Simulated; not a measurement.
Results of a calculation; reference values are marked as such.
Exchange energies: the exact (Fock) value of the Kohn-Sham orbitals and density-functional approximations, as 100 (|E| - |E exact|)/|E exact|, negative where the magnitude is too small. Species: Fe3+ [Ar] 3d5; Rf2+ [Rn] 5f14 7s2. Level of theory: non-relativistic Kohn-Sham, PBE, spin-polarised, spherical densities, point nucleus (a radial shooting solver on a logarithmic mesh with Libxc functionals). Every spin shell is full or empty, so the densities are truly spherical. Functionals are evaluated on that one density, not self-consistently.

[
 {"functional": "exact (hartree)", "Fe3+": "-53.6410", "Rf2+": "-527.453"},
 {"functional": "LDA", "Fe3+": "-6.53", "Rf2+": "-3.35"},
 {"functional": "PBE", "Fe3+": "-0.45", "Rf2+": "-0.30"},
 {"functional": "revPBE", "Fe3+": "-0.17", "Rf2+": "-0.24"},
 {"functional": "RPBE", "Fe3+": "-0.07", "Rf2+": "-0.21"},
 {"functional": "PW86", "Fe3+": "+0.25", "Rf2+": "-0.45"},
 {"functional": "AM05", "Fe3+": "-5.85", "Rf2+": "-3.19"},
 {"functional": "G96", "Fe3+": "+0.26", "Rf2+": "+0.50"},
 {"functional": "r2SCAN", "Fe3+": "+0.02", "Rf2+": "-0.22"},
 {"functional": "MS2", "Fe3+": "-0.20", "Rf2+": "-0.66"},
 {"functional": "Tao-Mo", "Fe3+": "-0.44", "Rf2+": "-0.80"}
]

Run times: of two timed runs behind this, the shorter took 0.18 s of wall time and the longer 0.45 s, on one thread (processor not recorded).
